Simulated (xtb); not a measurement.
C2H3O2 (SMILES CC(=O)[O-]), charge -1, singlet, geometry from GFN2-xTB. Base run: GFN2-xTB (xtb).

Geometry (Å):
```xyz
7

C     -0.1623     0.1482     0.0031
O      0.1778     1.3398     0.0131
O     -1.3036    -0.3353     0.0078
C      1.0201    -0.9077    -0.0189
H      1.9836    -0.4001    -0.0218
H      0.9460    -1.5492     0.8589
H      0.9304    -1.5298    -0.9092
```
Charge -1, spin multiplicity 1.
All else is at xtb's defaults.
Base energy -14.16616 Eh.

Variants of this job, named by their change:

| change | ΔE vs base (mEh) | HOMO-LUMO gap (eV) | G_solv (kcal/mol) | SCF cycles |
|---|---|---|---|---|
| base | 0.000 | 5.33 | - | 9 |
| etemp = 5000 | -0.160 | 5.34 | - | 9 |
| alpb = ch2cl2 | -93.565 | 5.25 | -59.40 | 10 |
| alpb = cs2 | -70.627 | 5.28 | -44.69 | 9 |
| etemp = 10000 | -7.879 | 5.43 | - | 9 |
| acc = 1000 | 0.001 | 5.34 | - | 6 |
| alpb = acetonitrile | -96.263 | 5.24 | -61.14 | 9 |

ALPB and GBSA are two models with their own fitted parameters for each solvent, which aren't always the measured dielectric constant.
